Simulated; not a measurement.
Calculated with an electronic-structure code (gas phase, PBE0-D4/def2-TZVP geometries, no zero-point term in ΔE). CCSD(T)/CBS is the MP2 limit (def2-TZVPP, def2-QZVPP) plus CCSD(T) − MP2 in def2-TZVPP, frozen cores. DFT in def2-TZVPP. B3LYP here is the variant with VWN-RPA as its local correlation; programs differ in this. One conformer a species, not always the lowest.

Reaction (isomerisation): `NC[SiH2][AlH2]` → `N[CH]([AlH2])[SiH3]`

```
             level  ΔE (eV)
               PBE     0.13
            r2SCAN     0.03
             B3LYP     0.06
    MP2/def2-TZVPP    -0.06
SCS-MP2/def2-TZVPP    -0.04
CCSD(T)/def2-TZVPP     0.03
     HF/def2-QZVPP     0.05
      HF/CBS(def2)     0.05
```

(1) What does CCSD(T)/CBS give? (Best estimate.)

Largest T1 diagnostic among the species: 0.011.

Answers

(1) The program gave: +0.01 eV. The listed levels differ from it by 0.12, 0.02, 0.05, -0.07, -0.05, 0.02, 0.04, 0.04 eV.

In def2-TZVPP, CCSD(T) changes the Hartree–Fock value by −0.04 eV (the triples alone add −0.01 eV) and MP2 changes it by −0.13 eV. The D4 term adds −0.05 eV with B3LYP and −0.02 eV with PBE0; it sums over pairs of atoms, weighted by their polarisabilities, and B3LYP, whose exchange is more repulsive, gets the larger term.

CCSD(T)/CBS has its own doubt, a few kJ/mol and more with outer-core shells, so smaller differences from it don't rank the levels.

Wall-clock times of runs on species here (12 atoms): PBE0-D4/def2-TZVPP single point (2 runs), 2.1 to 3.2 s each; MP2/def2-QZVPP single point (2 runs), 15 to 28 s each; PBE0-D4/def2-TZVP relaxation (2 runs), 27 to 45 s each; CCSD(T)/def2-TZVPP single point (2 runs), 70 s to 1.8 min each. They ran on 4 threads of Arm Neoverse V1 or Arm Neoverse V2. The hosts were shared, so the times are rough. The program was a development build.
